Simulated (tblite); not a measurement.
C5H8FO (doublet state).
Structure used (GFN2-xTB), in Å, numbered top down from 1:
```xyz
15
C5H8FO angstrom
C     -1.909    0.678   -0.310
C     -0.855   -0.419   -0.565
O     -0.044   -0.187   -1.592
C     -0.137   -0.707    0.753
C      1.132   -0.392    0.963
C      2.026    0.127   -0.101
F      2.726    1.229    0.309
H     -2.592    0.387    0.483
H     -2.470    0.853   -1.224
H     -1.408    1.602   -0.032
H     -1.395   -1.375   -0.773
H     -0.762   -1.110    1.535
H      1.562   -0.459    1.955
H      2.757   -0.612   -0.447
H      1.364    0.392   -0.976
```

Computed geometry: GFN2-xTB, gas phase. This method treats the open shell by occupation alone, without spin polarisation.

Take the most abundant isotopes and a rigid rotor. The values belong to one conformer with, in the numbering `[CH3:1][C@@H:2]([O:3])/[CH:4]=[CH:5]\[CH2:6][F:7]`, C1–C2–C4–C5 -111°, C4–C5–C6–F7 132°.

Problem. What are A, B and C (MHz)?

Solution. Ia = 107.14, Ib = 320.66, Ic = 347.62 u·Å²; 505379 MHz·u·Å²/I gives A = 4717, B = 1576, C = 1454 MHz.

Problem. Classify the top.

Solution. A near-prolate asymmetric top. Ray's parameter κ = (2B − A − C)/(A − C) = -0.925; −1 is the prolate and +1 the oblate limit.

Problem. Is it planar, by Δ = Ic − Ia − Ib?

Solution. Not planar: Δ = Ic − Ia − Ib = -80.18 u·Å². For a rigid frame Δ = −2 Σ m c², so Σ m c² = 40.09 u·Å² lies off the ab plane: 9.01 from hydrogen and 31.08 from heavier atoms. The atom farthest from that plane is 1.84 Å away.

Problem. Give the other two planar moments, Paa and Pbb, and the rms extents of the mass along the axes.

Solution. Paa = Σ m a² = (Ib + Ic − Ia)/2 = 280.57 and Pbb = Σ m b² = (Ia + Ic − Ib)/2 = 67.05 u·Å². With the mass M = 103.06 u, the rms extents √(P/M) along a, b and c are 1.65, 0.81, 0.62 Å.

Problem. Where do the levels up to J = 5 lie, in MHz?

Solution. Above 0(0,0):
J = 1: 1(0,1) 3030, 1(1,1) 6171, 1(1,0) 6293
J = 2: 2(0,2) 9086, 2(1,2) 12109, 2(1,1) 12475, 2(2,1) 21898, 2(2,0) 21902
J = 3: 3(0,3) 18162, 3(1,3) 21013, 3(1,2) 21746, 3(2,2) 30988, 3(2,1) 31005, 3(3,1) 47001, 3(3,0) 47001
J = 4: 4(0,4) 30247, 4(1,4) 32881, 4(1,3) 34103, 4(2,3) 43105, 4(2,2) 43157, 4(3,2) 59127, 4(3,1) 59128, 4(4,1) 81536, 4(4,0) 81536
J = 5: 5(0,5) 45327, 5(1,5) 47710, 5(1,4) 49542, 5(2,4) 58246, 5(2,3) 58368, 5(3,3) 74288, 5(3,2) 74290, 5(4,2) 96694, 5(4,1) 96694, 5(5,1) 125506, 5(5,0) 125506
Those of J = 1 are B + C, A + C and A + B.

Problem. Estimate the classical rotational partition function at 10 K, 100 K and 298.15 K.

Solution. Point group C1, symmetry number σ = 1; q = (√π/σ)·√((kT/h)³/(ABC)), k/h = 20836.6 MHz/K: 1620 at 10 K, 51300 at 100 K, 264000 at 298.15 K.

For this open shell read J as N, the rotation without spin; fine and hyperfine splittings come on top. Its GFN2-xTB frequencies are all real (lowest 50 cm⁻¹). Constants of a rigid frame at the computed geometry: no zero-point averaging, no centrifugal distortion.

Wall time of the runs with 15 atoms in the input: GFN2-xTB harmonic vibrations run, 0.28 s; GFN2-xTB geometry optimisation, 0.43 s. They ran on one thread of Arm Neoverse V2. This isn't a like-for-like benchmark. The hosts were shared with other jobs, which can slow a run.
